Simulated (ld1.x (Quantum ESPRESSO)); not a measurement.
**Scattering properties, PAW potential for ruthenium (Ru)**

| Quantity | Value |
| --- | --- |
| Element | Ru |
| Generator | ld1.x (Quantum ESPRESSO) 7.5 |
| Type | PAW |
| Functional | PBE |
| Relativity | scalar-relativistic |
| Frozen core | [Ar] 3d10 4s2 |
| Valence charge | 14 |
| Reference configuration | 4p6 4d8 5s0 5p0 |
| Partial waves | 5s (bound, empty): rcut 2.10, rcutus 2.45 bohr; 5s channel at 1 Ry: rcut 2.10, rcutus 2.45 bohr; 4p (bound): rcut 1.50, rcutus 1.70 bohr; 5p (bound, empty): rcut 1.50, rcutus 1.70 bohr; 4d (bound): rcut 1.75, rcutus 2.10 bohr; 4d channel at 0.45 Ry: rcut 1.75, rcutus 2.10 bohr |
| Local potential | all-electron potential smoothed inside 2.40 bohr (lloc = -2) |
| Core correction | Bessel-smoothed model core, default radius (core density twice the valence density) |
| Augmentation charge | PSQ, inside the norm-conserving radii |

The phase is arctan(r·u′/u) with u = r·R(r), unwrapped; energies in Ry, scanned from -5 to 5 Ry. A pole is an energy at which the radial function vanishes at the test radius. The pseudo phase is shifted by a multiple of π to meet the all-electron one at the reference energy, and phase errors are pseudo minus all-electron; the curves can meet again beyond the range given. Levels narrower than the energy grid can be missing from the lists of poles.

```tsv
channel	radius (bohr)	reference energy (Ry)	poles, all-electron	poles, pseudo	unbroken range about the reference energy with phases within 0.05 rad	phase error 1 Ry above the reference energy (rad)
s	2.64	-0.25	2.35	2.28	below 3.4	-0.001
p	2.64	-0.04	-3.16, 3.58	-3.16, 3.61	the whole range	+0.001
d	2.64	-0.23	0.16	0.16	the whole range	-0.000
```

The ghost test of this file was not conclusive. Its overlap operator is not positive definite in a basis up to 400 Ry (lowest eigenvalue s -0.01), so the file is unfit for use: the generalised eigenproblem breaks down once the basis is large enough, and its test numbers describe a broken file.

Phases in the s channel:

```tsv
E (Ry)	all-electron	pseudo
-5.00	1.400	1.389
-4.48	1.381	1.376
-3.96	1.363	1.361
-3.44	1.343	1.342
-2.92	1.317	1.316
-2.40	1.280	1.280
-1.88	1.226	1.226
-1.36	1.133	1.134
-0.84	0.941	0.942
-0.32	0.396	0.396
0.20	-0.707	-0.705
0.72	-1.221	-1.222
1.24	-1.408	-1.408
1.76	-1.503	-1.505
2.28	-1.564	-1.571
2.80	-1.611	-1.629
3.32	-1.653	-1.698
3.84	-1.697	-1.832
4.36	-1.750	-2.612
4.88	-1.824	-4.388
```

Timing: the calculation behind this took 2.7 s of wall time on one thread (processor not recorded).
